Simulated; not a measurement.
Gas-phase electronic energies from the program, PBE0-D4/def2-TZVP geometries. CCSD(T)/CBS is the MP2 limit (def2-TZVPP, def2-QZVPP) plus CCSD(T) − MP2 in def2-TZVPP, frozen cores. DFT in def2-TZVPP. B3LYP here is the variant with VWN-RPA as its local correlation; programs differ in this. For Ge outer-core shells are correlated without core-valence functions, which leaves a few kJ/mol of doubt a bond. Scalar relativity is left out up to krypton. Each species was taken in one conformer, which may not be the lowest.

`COBC=O` + `[F][Ge]([SH])([Cl])[Cl]` → `O=CBCl` + `C[O][Ge]([F])([SH])[Cl]`  (redistribution)

`COBC=O`:

Z-matrix (Å, degrees):
```
C
O 1 1.416
H 1 1.091 2 108.6
H 1 1.091 2 108.6 3 118.2
H 1 1.093 2 111.2 3 -120.9
B 2 1.336 1 122.7 3 121.0
C 6 1.599 2 115.9 1 180.0
H 6 1.199 2 122.2 1 -0.0
O 7 1.209 6 122.6 2 -180.0
H 7 1.117 6 118.2 2 0.0
```

`[F][Ge]([SH])([Cl])[Cl]`:

```xyz
6

F     1.100    0.287    1.471
Ge   -0.016   -0.301    0.302
S    -0.919    1.340   -0.814
Cl   -1.528   -1.338    1.355
Cl    1.114   -1.630   -0.905
H     0.249    1.643   -1.410
```

`O=CBCl`:

Z-matrix (Å, degrees):
```
C
B 1 1.583
O 1 1.210 2 117.4
H 1 1.114 2 122.4 3 176.2
Cl 2 1.733 1 117.8 3 -114.8
H 2 1.189 1 122.5 3 61.6
```

`C[O][Ge]([F])([SH])[Cl]`:

Z-matrix (Å, degrees):
```
C
O 1 1.421
H 1 1.094 2 111.4
H 1 1.094 2 111.6 3 -122.2
H 1 1.091 2 107.0 3 118.7
Ge 2 1.746 1 119.9 3 63.4
S 6 2.176 2 109.5 1 175.0
F 6 1.728 2 106.5 1 53.1
Cl 6 2.126 2 112.6 1 -61.0
H 7 1.346 6 91.1 2 -36.6
```

```json
{"level": "PBE-D4", "ΔE (kJ/mol)": "86.6"}
{"level": "B3LYP-D4", "ΔE (kJ/mol)": "90.0"}
{"level": "ωB97X-V", "ΔE (kJ/mol)": "85.2"}
{"level": "HF/def2-TZVPP", "ΔE (kJ/mol)": "91.0"}
```

(1) What does CCSD(T)/CBS give? (Best estimate.)

Largest T1 diagnostic among the species: 0.016.

## Answers

(1) The calculation gave: +84.0 kJ/mol. The listed levels differ from it by 2.6, 6.0, 1.2, 7.0 kJ/mol.

In def2-TZVPP, CCSD(T) changes the Hartree–Fock value by −8.5 kJ/mol (the triples alone add −1.4 kJ/mol) and MP2 changes it by −9.7 kJ/mol.

CCSD(T)/CBS has its own doubt, a few kJ/mol and more with outer-core shells, so smaller differences from it don't rank the levels.

Wall times of runs on species here (6 to 10 atoms): PBE-D4/def2-TZVPP single point (4 runs), 1.4 to 6.5 s each on 2 to 4 threads, plus one NVIDIA H100 GPU for one of the runs; B3LYP-D4/def2-TZVPP single point (4 runs), 1.9 to 6.5 s each on 2 to 4 threads, plus one NVIDIA H100 GPU for one of the runs; PBE0-D4/def2-TZVP relaxation (4 runs), 24 to 54 s each on 2 to 4 threads, plus one NVIDIA H100 GPU for one of the runs; PBE0-D4/def2-TZVP vibrational analysis (3 runs), 43 s to 2.7 min each on 2 to 4 threads. They ran on various AMD EPYC, Arm Neoverse and Intel Xeon processors. The hosts and some GPUs were shared, so the times are rough. The program was a development build.
